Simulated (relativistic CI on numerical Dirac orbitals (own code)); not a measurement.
# Db²²⁺: computed level list

Calculated at this level of theory: Dirac-Coulomb-Breit CI, KLI orbitals optimised for each configuration, model QED (radiative potential, 1s self-energy scaled to tabulated hydrogen-like ionisation energies), unscaled Slater integrals (own radial code, finite nucleus).

Configurations in the expansion (outside the closed core [Xe] 4f14 5d10): 5f3.6s2, 5f5, 5f4.6s, 5f3.6s.6p, 5f2.6s2.6p, 5f2.6s.6p2, 5f2.6s2.5g, 5f2.6s2.6d, 5f.6s2.6p.6d, 5f2.6s2.7s, 5f.6s2.6p2, 5f.6s.6p3, 6s2.6p3, 6s2.5g.6p2, 6s2.6p2.6d, 6s2.6p2.7s. Double excitations out of closed p, d and f shells are left out; levels of such configurations are missing from the list, as are those of other unlisted configurations, and high levels can miss mixing partners.

The lowest level is 5f3.6s2 4I°_9/2, with 69 % of that term; Hund's rules for 5f3.6s2 give 4I° with J = 9/2, in agreement.

| No. | Configuration | Term | J | E (cm⁻¹) | % | Landé g | jj configuration (%) |
| --- | --- | --- | --- | --- | --- | --- | --- |
| 1 | 5f3.6s2 | 4I° | 9/2 | 0.0 | 69 | 0.791 | 5f5/2^3 (93) |
| 2 | 5f3.6s2 | 4F° | 3/2 | 24011.6 | 41 | 0.765 | 5f5/2^3 (92) |
| 3 | 5f3.6s2 | 4I° | 11/2 | 32060.7 | 90 | 0.975 | 5f5/2^2 5f7/2 (97) |
| 4 | 5f3.6s2 | 4G° | 5/2 | 38862.1 | 48 | 0.784 | 5f5/2^3 (86) |
| 5 | 5f3.6s2 | 2G° | 9/2 | 46601.5 | 35 | 1.005 | 5f5/2^2 5f7/2 (92) |
| 6 | 5f3.6s2 | 4I° | 13/2 | 51255.0 | 61 | 1.046 | 5f5/2^2 5f7/2 (75) |
| 7 | 5f3.6s2 | 4S° | 3/2 | 54060.8 | 44 | 1.365 | 5f5/2^2 5f7/2 (96) |
| 8 | 5f3.6s2 | 4F° | 5/2 | 54515.8 | 63 | 0.955 | 5f5/2^2 5f7/2 (95) |
| 9 | 5f3.6s2 | 2G° | 7/2 | 56208.9 | 52 | 1.010 | 5f5/2^2 5f7/2 (97) |
| 10 | 5f3.6s2 | 2K° | 15/2 | 64442.5 | 43 | 1.081 | 5f5/2^2 5f7/2 (75) |
| 11 | 5f3.6s2 | 4G° | 7/2 | 65642.7 | 64 | 1.062 | 5f5/2^2 5f7/2 (91) |
| 12 | 5f3.6s2 | 2H° | 11/2 | 74766.3 | 42 | 1.069 | 5f5/2^2 5f7/2 (83) |
| 13 | 5f3.6s2 | 4D° | 1/2 | 75067.3 | 53 | 0.306 | 5f5/2^2 5f7/2 (96) |
| 14 | 5f3.6s2 | 4D° | 3/2 | 75400.9 | 43 | 1.063 | 5f5/2^2 5f7/2 (85) |
| 15 | 5f3.6s2 | 4D° | 5/2 | 75778.8 | 39 | 1.139 | 5f5/2^2 5f7/2 (91) |
| 16 | 5f3.6s2 | 2K° | 13/2 | 78499.1 | 56 | 1.005 | 5f5/2 5f7/2^2 (77) |
| 17 | 5f3.6s2 | 4F° | 9/2 | 78897.4 | 37 | 1.146 | 5f5/2^2 5f7/2 (54) |
| 18 | 5f3.6s2 | 4G° | 9/2 | 89557.8 | 43 | 1.074 | 5f5/2 5f7/2^2 (85) |
| 19 | 5f3.6s2 | 2G° | 7/2 | 91557.1 | 44 | 1.054 | 5f5/2 5f7/2^2 (96) |
| 20 | 5f3.6s2 | 2L° | 15/2 | 91972.2 | 52 | 1.063 | 5f5/2 5f7/2^2 (57) |
| 21 | 5f4(5I).6s | 6I | 7/2 | 92769.3 | 67 | 0.532 | 5f5/2^4 6s (74) |
| 22 | 5f3.6s2 | 2H° | 11/2 | 94167.1 | 72 | 1.062 | 5f5/2 5f7/2^2 (78) |
| 23 | 5f3.6s2 | 2D° | 3/2 | 95582.3 | 34 | 1.239 | 5f5/2 5f7/2^2 (89) |
| 24 | 5f3.6s2 | 2D° | 5/2 | 102907.7 | 72 | 1.183 | 5f5/2 5f7/2^2 (94) |
| 25 | 5f4(5I).6s | 6I | 9/2 | 103971.2 | 57 | 0.885 | 5f5/2^4 6s (59) |
| 26 | 5f3.6s2 | 2H° | 9/2 | 107682.6 | 57 | 1.039 | 5f5/2 5f7/2^2 (76) |
| 27 | 5f3.6s2 | 4G° | 11/2 | 109030.7 | 49 | 1.125 | 5f5/2 5f7/2^2 (90) |
| 28 | 5f3.6s2 | 2P° | 1/2 | 109094.8 | 53 | 0.353 | 5f5/2 5f7/2^2 (96) |
| 29 | 5f3.6s2 | 4D° | 7/2 | 109686.7 | 80 | 1.353 | 5f5/2 5f7/2^2 (56) |
| 30 | 5f3.6s2 | 2I° | 13/2 | 113467.2 | 89 | 1.060 | 5f5/2 5f7/2^2 (97) |
| 31 | 5f3.6s2 | 2D° | 3/2 | 116964.8 | 46 | 1.011 | 5f5/2 5f7/2^2 (92) |
| 32 | 5f3.6s2 | 2L° | 17/2 | 117885.3 | 100 | 1.057 | 5f5/2 5f7/2^2 (100) |
| 33 | 5f4(3F).6s | 4F | 3/2 | 118245.4 | 35 | 0.613 | 5f5/2^4 6s (85) |
| 34 | 5f4(5F).6s | 6F | 5/2 | 121785.3 | 22 | 1.206 | 5f5/2^4 6s (80) |
| 35 | 5f3.6s2 | 2F° | 5/2 | 122469.5 | 51 | 1.004 | 5f5/2 5f7/2^2 (95) |
| 36 | 5f4(5I).6s | 6I | 11/2 | 122892.8 | 77 | 1.037 | 5f5/2^3 5f7/2 6s (77) |
| 37 | 5f3.6s2 | 2K° | 15/2 | 127435.5 | 56 | 1.058 | 5f7/2^3 (78) |
| 38 | 5f3.6s2 | 2G° | 9/2 | 128672.8 | 61 | 1.127 | 5f7/2^3 (73) |
| 39 | 5f4(5I).6s | 6I | 9/2 | 131346.2 | 30 | 0.973 | 5f5/2^3 5f7/2 6s (51) |
| 40 | 5f4(5F).6s | 6F | 1/2 | 133384.9 | 74 | -0.467 | 5f5/2^3 5f7/2 6s (91) |
| 41 | 5f4(5I).6s | 6I | 13/2 | 135719.3 | 65 | 1.102 | 5f5/2^3 5f7/2 6s (58) |
| 42 | 5f4(3G).6s | 4G | 7/2 | 137840.4 | 29 | 1.003 | 5f5/2^3 5f7/2 6s (77) |
| 43 | 5f4(5F).6s | 6F | 3/2 | 139035.1 | 40 | 0.668 | 5f5/2^3 5f7/2 6s (87) |
| 44 | 5f3.6s2 | 2G° | 7/2 | 141351.3 | 59 | 1.001 | 5f5/2 5f7/2^2 (47) |
| 45 | 5f4(5G).6s | 6G | 5/2 | 142109.9 | 45 | 0.896 | 5f5/2^3 5f7/2 6s (91) |

Energies count from the lowest computed level; ° marks odd parity. Percentages are summed over parent terms; the parents shown are those of the largest component, closed shells are left out there. Filled j subshells are mostly left out of the jj labels.

The mean weight of the leading LS term, summed over parents, in these 45 levels is 54 %, and that of the leading jj configuration (from the same eigenvectors) 82 %, so jj coupling describes them better and the LS labels are nominal.

At this charge transitions that keep the count of f electrons are usually good to a few per cent. Terms inside the open d or f shell come out 10 to 20 % too wide with unscaled integrals. Levels that differ in their count of f electrons can be misplaced by several ten thousand cm⁻¹, since the correlation energy of f electrons is missing or only estimated; rates across such gaps can be off by orders of magnitude.

LS names give the leading component of a level, which can be under half, so a name can repeat, a term be missing and a line seem to break the LS rules.

Run time: the run behind this needed 2.3 s on one thread of Arm Neoverse V1. The host was shared with other jobs.
